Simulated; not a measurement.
C$_{2}$H$_{7}$Cl$_{2}$GaO (SMILES CO.[CH3][Ga]([Cl])[Cl]), singlet, at a GFN2-xTB geometry (such geometries of metal compounds can be far from the true shape), with bond 7-4 at 2.4 times its length; CASSCF(4,6)/STO-3G.

Input for the program:
Input:
```yaml
crystal:
  periodic: [false, false, false]
  atoms:
    - {symbol: Ga, position_ang: [-0.10677442, -0.16957542, 0.45734829]}
    - {symbol: Cl, position_ang: [0.17638045, 1.89102081, 0.83410694]}
    - {symbol: Cl, position_ang: [1.65525436, -1.34515414, 0.37486031]}
    - {symbol: C, position_ang: [-1.91595570, -1.03179629, 0.79593060]}
    - {symbol: H, position_ang: [-2.71855682, -0.37877201, 0.45230614]}
    - {symbol: H, position_ang: [-2.06412850, -1.21586133, 1.86165025]}
    - {symbol: H, position_ang: [-2.07159126, -3.32200275, -0.45836059]}
    - {symbol: C, position_ang: [-0.90754675, 0.69455487, -2.74898326]}
    - {symbol: O, position_ang: [-0.18028598, -0.08569382, -1.80855840]}
    - {symbol: H, position_ang: [-0.30210225, 1.52164771, -3.12429495]}
    - {symbol: H, position_ang: [-1.77141814, 1.09614302, -2.22274758]}
    - {symbol: H, position_ang: [-1.24331292, 0.06885432, -3.57978208]}
    - {symbol: H, position_ang: [0.63583988, -0.41985903, -2.20389854]}
basis:
  gaussian:
    orbitals: STO-3G
hamiltonian:
  xc: hf
magnetization: {spin_polarized: false}
correlation: {active_space: {window: {electrons: 4, orbitals: 6}}}
```

Output, abridged:

```
Functional definition: HF
689 factors; integrals over basis functions are off by at most 8.0e-5 eV
mean field evaluation 1: about -80608.4697 eV, gradient 3.5e1 eV
mean field evaluation 2: about -80608.6247 eV, gradient 3.5e1 eV
mean field evaluation 4: about -80615.4019 eV, gradient 1.2e1 eV
mean field evaluation 8: about -80616.0484 eV, gradient 1.6e-1 eV
mean field evaluation 16: about -80612.0670 eV, gradient 9.0e-1 eV
mean field -80616.04530915 eV, -2962.5850215930 hartree, gradient 2.5e-6 eV, S^2 0.000000; 1 other end points of the search recorded, 0 dependent functions left out
reference -80616.04530915 eV, -2962.5850215930 hartree; 46, 46 occupied and 12, 12 virtual orbitals, 689 factors
state -80621.39092481 eV, -2962.7814693453 hartree
1 active orbitals were swapped for others, from the solution at -80621.37970850 eV, -2962.7810571536 hartree to that at -80621.39092481 eV, -2962.7814693453 hartree; typed "places" are swapped only where nearly empty or full, and so, without "given_window_search", are "orbital_numbers", "shells" and a window whose orbitals a file names under [Active]
Total energy: -80621.39092481 eV, -2962.7814693453 hartree
```
